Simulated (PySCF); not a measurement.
## Polarisability and C₆ of Ra⁺ (radium, charge +1)

[Rn] 6d1, 2D determinant (an excited configuration). Computed with PySCF 2.14 in aug-cc-pVTZ-X2C, with the spin-free X2C one-electron Hamiltonian (Gaussian nucleus). Coupled (time-dependent) response in atomic units; α is the mean over directions.

```
 method  mean α (bohr³)         α xx, yy, zz  C₆ (like pair)  S(−4)
r2SCAN0           92.02  121.7, 121.7, 32.59           774.6  15680
```

S(−4) is the Cauchy moment in α(ω) = α(0) + S(−4) ω² + …

Spin-orbit coupling is absent.

α(iu) at r2SCAN0:

```csv
u (hartree),α(iu) (bohr³)
0,92.02
0.0500,67.80
0.100,45.60
0.200,27.97
0.300,20.64
0.500,13.67
0.750,9.273
1.00,6.696
1.50,3.954
2.00,2.626
3.00,1.425
5.00,0.6182
```

For an ion, C₆ is the dispersion term alone; charge-induced terms of lower order in 1/R come first.

The components differ because the open shell of this determinant is not spherical; for a pure term their mean is the scalar polarisability.

Spin-orbit coupling, absent here, splits the open shell strongly.
